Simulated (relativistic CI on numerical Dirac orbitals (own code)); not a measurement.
**Electric-dipole transitions in Hs46+**

Method of calculation: Dirac-Coulomb-Breit CI, separate exchange-only KLI orbitals for each configuration, model QED, unscaled Slater integrals (own radial code, finite nucleus).

Configuration list (outside the closed core [Kr] 4d10): 4f14 5s2, 4f14 5s 5p, 4f14 5s 5d, 4f14 5s 5f, 4f14 5s 5g, 4f14 5p 5d, 4f13 5s2 5p, 4f14 5p2, 4f13 5p3, 4f14 5d2, 4f13 5p 5d2, 4f14 5f2, 4f13 5p 5f2, 4f14 5p 5f, 4f13 5p2 5f. Double excitations out of closed p, d and f shells are left out; levels of such configurations are missing from the list, as are those of other unlisted configurations, and high levels can miss mixing partners.

```
λ vac (nm)                  Lower                  Upper   A (s⁻¹)  E lower (10³ cm⁻¹)  E upper (10³ cm⁻¹)
    3.2566  4f14 5p 5d 3F°_2 [17]     4f14 5d2 3F_2 [59]  3.87e+12              4613.3              7684.0
    3.2643   4f14 5s 5p 3P°_0 [2]   4f14 5s 5d 3D_1 [13]  2.64e+12               751.8              3815.2
    3.2850      4f14 5p2 3P_1 [7]  4f14 5p 5d 3P°_1 [37]  3.18e+12              3388.3              6432.5
    3.2875      4f14 5p2 1D_2 [8]  4f14 5p 5d 3F°_3 [38]  3.12e+12              3400.4              6442.3
    3.2955   4f14 5s 5p 3P°_1 [3]   4f14 5s 5d 3D_2 [14]  4.40e+12               811.7              3846.1
    3.2976      4f14 5p2 3P_0 [4]  4f14 5p 5d 3D°_1 [18]  5.27e+12              1695.3              4727.9
    3.3152  4f14 5p 5d 3P°_2 [19]     4f14 5d2 3P_2 [63]  3.05e+12              4980.0              7996.4
    3.3191      4f14 5p2 3P_1 [7]  4f14 5p 5d 3D°_2 [35]  2.01e+12              3388.3              6401.2
    3.3254  4f14 5p 5d 3F°_3 [20]     4f14 5d2 1G_4 [62]  3.60e+12              4983.8              7991.0
    3.3325      4f14 5p2 1D_2 [8]  4f14 5p 5d 3D°_2 [35]  2.33e+12              3400.4              6401.2
    3.3489  4f14 5p 5d 3F°_3 [20]     4f14 5d2 3F_3 [61]  2.18e+12              4983.8              7969.9
    3.3828  4f14 5p 5d 3D°_1 [18]     4f14 5d2 3F_2 [59]  4.11e+12              4727.9              7684.0
    3.7551   4f14 5s 5d 3D_3 [15]  4f14 5p 5d 3D°_3 [45]  1.30e+12              4119.7              6782.7
    3.7825   4f14 5s 5p 3P°_2 [5]     4f14 5p2 3P_2 [21]  2.38e+12              2502.1              5145.9
    3.7928   4f14 5s 5p 3P°_0 [2]      4f14 5p2 3P_1 [7]  1.67e+12               751.8              3388.3
    3.8300      4f14 5s2 1S_0 [1]   4f14 5s 5p 1P°_1 [6]  3.36e+12                 0.0              2611.0
    3.8394  4f14 5s 5f 3F°_3 [32]   4f14 5p 5f 3G_4 [69]  1.69e+12              5687.0              8291.5
    3.8519   4f14 5s 5d 3D_2 [14]  4f14 5p 5d 3F°_3 [38]  3.31e+12              3846.1              6442.3
    3.8563   4f14 5s 5p 1P°_1 [6]     4f14 5p2 1S_0 [22]  4.63e+12              2611.0              5204.1
    3.8629   4f14 5s 5p 3P°_1 [3]      4f14 5p2 1D_2 [8]  1.63e+12               811.7              3400.4
    3.8966  4f14 5s 5f 3F°_4 [33]   4f14 5p 5f 3G_5 [71]  2.28e+12              5762.2              8328.5
    3.9448   4f14 5s 5p 1P°_1 [6]     4f14 5p2 3P_2 [21]  2.59e+12              2611.0              5145.9
    3.9467   4f14 5s 5d 3D_3 [15]  4f14 5p 5d 3F°_4 [43]  2.54e+12              4119.7              6653.4
    3.9567   4f14 5s 5d 1D_2 [16]  4f14 5p 5d 3P°_2 [44]  1.93e+12              4171.3              6698.7
    5.3214  4f14 5p 5d 3F°_2 [17]   4f14 5p 5f 3G_3 [39]  1.34e+12              4613.3              6492.5
    5.3549   4f14 5s 5d 3D_1 [13]  4f14 5s 5f 3F°_2 [31]  1.25e+12              3815.2              5682.7
    5.4075  4f14 5p 5d 3F°_3 [38]   4f14 5p 5f 3G_4 [69]  1.98e+12              6442.3              8291.5
    5.4159  4f14 5p 5d 3D°_2 [35]   4f14 5p 5f 3F_3 [66]  1.43e+12              6401.2              8247.6
    5.4323   4f14 5s 5d 3D_2 [14]  4f14 5s 5f 3F°_3 [32]  9.93e+11              3846.1              5687.0
    5.5192  4f14 5p 5d 3D°_1 [18]   4f14 5p 5f 3F_2 [40]  1.09e+12              4727.9              6539.8
    5.9699  4f14 5p 5d 3F°_4 [43]   4f14 5p 5f 3G_5 [71]  1.21e+12              6653.4              8328.5
    6.0482  4f14 5p 5d 3D°_3 [45]   4f14 5p 5f 1G_4 [75]  2.32e+12              6782.7              8436.1
    6.0883   4f14 5s 5d 3D_3 [15]  4f14 5s 5f 3F°_4 [33]  9.30e+11              4119.7              5762.2
    6.1095     4f14 5p2 3P_2 [21]  4f14 5p 5d 3D°_3 [45]  1.61e+12              5145.9              6782.7
    6.1622  4f14 5p 5d 3P°_2 [19]   4f14 5p 5f 3D_3 [42]  9.67e+11              4980.0              6602.8
    6.1670   4f14 5s 5d 1D_2 [16]  4f14 5s 5f 1F°_3 [34]  9.54e+11              4171.3              5792.8
    6.1822   4f14 5s 5p 3P°_2 [5]   4f14 5s 5d 3D_3 [15]  8.77e+11              2502.1              4119.7
    6.1839  4f14 5p 5d 3F°_3 [20]   4f14 5p 5f 3G_4 [41]  8.14e+11              4983.8              6601.0
    6.2825      4f14 5p2 3P_1 [7]  4f14 5p 5d 3P°_2 [19]  7.60e+11              3388.3              4980.0
    6.3154      4f14 5p2 1D_2 [8]  4f14 5p 5d 3F°_3 [20]  6.73e+11              3400.4              4983.8
    6.4089   4f14 5s 5p 1P°_1 [6]   4f14 5s 5d 1D_2 [16]  7.33e+11              2611.0              4171.3
    6.4246  4f14 5s 5f 3F°_2 [31]   4f14 5s 5g 3G_3 [52]  7.73e+11              5682.7              7239.2
    6.4470  4f14 5s 5f 3F°_3 [32]   4f14 5s 5g 3G_4 [51]  6.57e+11              5687.0              7238.1
    6.7382  4f14 5s 5f 3F°_4 [33]   4f14 5s 5g 3G_5 [53]  6.39e+11              5762.2              7246.2
    6.7573  4f14 5s 5f 1F°_3 [34]   4f14 5s 5g 1G_4 [55]  6.75e+11              5792.8              7272.7
```

Terms are leading LS components. Brackets give the number of a level in order of energy, since labels repeat. The list gives strong lines, with weight on those to low levels, without lines whose two gauges differ by over a factor of 2.5, among the lowest 200 of 1752 levels, so that lines to higher ones, which can be the strongest, are missing. Levels whose partners in the same complex of configurations lie outside the list can be far off, and so can their lines. Rates are taken at the computed energies, electric ones in the length gauge.

At this charge energies of transitions that change n are usually good to better than 1 %, and those within a shell (Δn = 0) to a few per cent.

Problem. From the table, what is the radiative lifetime of 4f14 5d2 3F_2?

Solution. The listed rates from this level add up to about 7.98e+12 s⁻¹, 98 % of its decay; with all channels τ = 1.23e-13 s.

LS names give the leading component of a level, which can be under half, so a name can repeat, a term be missing and a line seem to break the LS rules.

Time and hardware: the calculation behind this took 1.8 s of wall time on one thread of Intel Xeon 6975P-C (Granite Rapids). The host was shared, so the time is rough.
